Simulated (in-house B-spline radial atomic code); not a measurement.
Checks on a self-consistent run for Bh II (Bh+), [Xe] 4f14 (5d3/2)3 (5d5/2)6 5f14 6s2 6p6 (6d5/2)5 7s2. Level of theory: Dirac-Hartree-Fock, average of the jj configuration, Fermi nucleus of rms radius 5.97332 fm; calculated with a radial B-spline atomic code at the basis-set limit.

```csv
orbital,q,ε (Eh),<1/r>,<r²>,small-component weight
1s1/2,2,-6257.16306,166.112,0.000165154,0.18327
2s1/2,2,-1252.40003,43.7504,0.00236515,0.044682
2p1/2,2,-1214.50446,43.982,0.00155928,0.045099
2p3/2,4,-905.93844,27.2047,0.00270728,0.035224
3s1/2,2,-335.37230,15.5179,0.0154932,0.015642
3p1/2,2,-317.69525,15.4786,0.0136615,0.015665
3p3/2,4,-243.30414,11.0296,0.0196139,0.012766
3d3/2,4,-216.25062,10.9085,0.0144743,0.01262
3d5/2,6,-202.92489,10.1804,0.0160024,0.011977
4s1/2,2,-95.62884,6.61549,0.0699781,0.005976
4p1/2,2,-87.16642,6.51798,0.0684512,0.0058872
4p3/2,4,-66.17690,5.03798,0.0923481,0.0048348
4d3/2,4,-53.02761,4.85458,0.0888391,0.0045809
4d5/2,6,-49.49576,4.60193,0.0956478,0.0043504
4f5/2,6,-32.24359,4.37012,0.0834618,0.0039797
4f7/2,8,-31.24102,4.27326,0.0866281,0.0038787
5s1/2,2,-24.75187,3.009,0.279288,0.0021394
5p1/2,2,-20.94451,2.90244,0.293297,0.0020371
5p3/2,4,-15.30946,2.34084,0.392057,0.0016257
5d3/2,3,-9.81210,2.13163,0.455871,0.0013964
5d5/2,6,-8.98560,2.02546,0.492512,0.0013006
5f5/2,6,-2.45316,1.625,0.745696,0.00088056
5f7/2,8,-2.37769,1.58342,0.786864,0.00084486
6s1/2,2,-4.73446,1.31258,1.23741,0.0005952
6p1/2,2,-3.33005,1.21135,1.4309,0.00052073
6p3/2,4,-2.26842,0.947621,2.13333,0.0003469
6d5/2,5,-0.68962,0.648921,4.50854,0.0001645
7s1/2,2,-0.65934,0.474847,8.16754,9.0408e-05
```

Electron-electron repulsion V_ee = 14444.8189 hartree.

Task: What total energy follows from the eigenvalues?

Result: The eigenvalues count the repulsion twice, so E = Σqε - V_ee = -27316.256 - 14444.819 = -41761.075 hartree; the run printed -41761.075.

Task: Does the Dirac virial theorem hold?

Result: For a point nucleus E = -2c²Σq·w, with w the small-component weight. Here Σq·w = 1.1089 and c = 137.0360, so the ratio E/(-2c²Σq·w) is 1.002686; the finite nucleus accounts for the departure from 1.

Task: What diamagnetic shielding (Lamb formula) and susceptibility (Langevin formula) do the radii give?

Result: σ = (α²/3)Σq<1/r> = 1056.37/(3·137.036²) = 18751 ppm, and χ = -0.79199×10⁻⁶·Σq<r²> = -58.32×10⁻⁶ cm³/mol with Σq<r²> = 73.632 bohr². Both are non-relativistic formulas without the paramagnetism of open shells; for so heavy an element the full relativistic shielding is larger by tens of per cent and can be twice as large.

The run behind this took 1.8 s (wall time) on one thread (processor not recorded).
